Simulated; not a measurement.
Reactions of CH$_{8}$SeSi$_{2}$ (`C[SiH]([SiH3])[SeH]`).

Isolated molecules relaxed with PBE0-D4/def2-TZVP; ΔE leaves out vibrations. CCSD(T)/CBS adds triple-zeta CCSD(T) − MP2 to the extrapolated MP2 energy (def2 sets, frozen cores). This one scheme is used for every species. DFT in def2-TZVPP. B3LYP here is the variant with VWN-RPA as its local correlation; programs differ in this. def2 core potentials past Kr. For As, Ga, I, Mo, Se outer-core shells are correlated without core-valence functions, which leaves a few kJ/mol of doubt a bond. Scalar relativity is left out up to krypton. Each species was taken in one conformer, which may not be the lowest.

| reaction | B3LYP-D4 (kJ/mol) | PBE0-D4 (kJ/mol) | CCSD(T)/CBS(def2) (kJ/mol) |
| --- | --- | --- | --- |
| `C[SiH]([SiH3])[SeH]` + H₂ → `[SiH3][SiH2][SeH]` + CH₄ | -26 | -24 | -23 |
| `C[SiH]([SiH3])[SeH]` + `[OH][Mo](=[S])(=[S])[Cl]` → `O[SiH]([SiH3])[SeH]` + `[CH3][Mo](=[S])(=[S])[Cl]` | 10 | 12 | -1 |
| `C[SiH]([SiH3])[SeH]` + `F[CH2][GaH][SH]` → `[SiH3][CH2][GaH][SH]` + `C[SiH](F)[SeH]` | -249 | -243 | -267 |
| `C[SiH]([SiH3])[SeH]` + `C=N` → `C=N[SiH](C)[SiH3]` + H₂Se | 27 | 36 | 35 |
| `C[SiH]([SiH3])[SeH]` + HI → `C[SiH]([SiH3])I` + H₂Se | -27 | -27 | -30 |
| `C[SiH]([SiH3])[SeH]` + NH₃ → `N[SiH]([SiH3])[SeH]` + CH₄ | -54 | -47 | -49 |
| `C[SiH]([SiH3])[SeH]` + H₂S → `C[SiH](S)[SeH]` + SiH₄ | -60 | -55 | -62 |
| `C[SiH]([SiH3])[SeH]` + H–F → `C[SiH](F)[SeH]` + SiH₄ | -143 | -124 | -139 |
| `C[SiH]([SiH3])[SeH]` + `OC[AsH2]` → `C[SiH]([SiH3])[AsH2]` + `OC[SeH]` | 27 | 25 | 30 |
| `C[SiH]([SiH3])[SeH]` + `CCO` → `C[SiH](O)[SiH3]` + `CC[SeH]` | -57 | -47 | -59 |

Largest T1 diagnostic: 0.025, for `[CH3][Mo](=[S])(=[S])[Cl]`, so its coupled-cluster energy is less sure.

Wall-clock times of runs on species here (2 to 14 atoms): PBE0-D4/def2-TZVPP single point (27 runs), 0.05 to 7 s each; B3LYP-D4/def2-TZVPP single point (27 runs), 0.1 to 12 s each; PBE0-D4/def2-TZVP relaxation (27 runs), 0.15 to 65 s each; PBE0-D4/def2-TZVP vibrational analysis (19 runs), 0.15 s to 3.9 min each; CCSD(T)/def2-TZVPP single point (27 runs), 0.1 s to 22 min each. They ran on 2 to 4 threads of various AMD EPYC, Arm Neoverse and Intel Xeon processors (where recorded). Some hosts were shared, so the times are rough. The program was a development build.
